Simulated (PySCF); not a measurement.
C4H2Cl3F, SMILES C=C=C(Cl)C(F)(Cl)Cl. Atoms are numbered in the order given.

```xyz
10

C     -1.1513     3.0685     0.0000
C     -0.4778     1.9501     0.0000
C      0.1972     0.8271     0.0000
Cl     1.9407     0.7890     0.0000
C     -0.4973    -0.5167     0.0000
F     -1.8287    -0.3350     0.0000
Cl    -0.0607    -1.4553     1.4680
Cl    -0.0607    -1.4553    -1.4680
H     -1.4462     3.5547     0.9372
H     -1.4462     3.5547    -0.9372
```

The structure is a stationary point at B3LYP-D3(BJ)/def2-SVP. This is a generated structure with no PubChem entry under its InChIKey; it may be hypothetical. Other conformers were not sampled.

Two levels are set side by side: PBE/pcSseg-1 (PySCF) and HF/pcSseg-1 (PySCF). GIAO shifts against CFCl3 (¹⁹F), HCl (³⁵Cl), TMS (¹H), TMS (¹³C) at the same level; non-relativistic, no solvent, atoms listed together averaged. Without spin–orbit terms, shifts of atoms bonded to Cl or Br come out too high at both levels. Differences are taken from unrounded values.

| quantity | HF | PBE | PBE minus HF |
|---|---|---|---|
| δ(¹³C) of C1 (ppm) | 97.2 | 96.2 | -1.0 |
| δ(¹³C) of C2 (ppm) | 225.6 | 216.2 | -9.4 |
| δ(¹³C) of C3 (ppm) | 114.3 | 123.3 | 9.0 |
| δ(³⁵Cl) of Cl4 (ppm) | 140.4 | 262.4 | 122.0 |
| δ(¹³C) of C5 (ppm) | 115.5 | 143.8 | 28.4 |
| δ(¹⁹F) of F6 (ppm) | -54.9 | -77.5 | -22.6 |
| δ(³⁵Cl) of Cl7, Cl8 (ppm) | 371.4 | 496.7 | 125.3 |
| δ(¹H) of H9, H10 (ppm) | 6.28 | 6.12 | -0.16 |

Rough cost on one machine, each run with all the roots and properties that it gave: HF against PBE within a factor of 2.
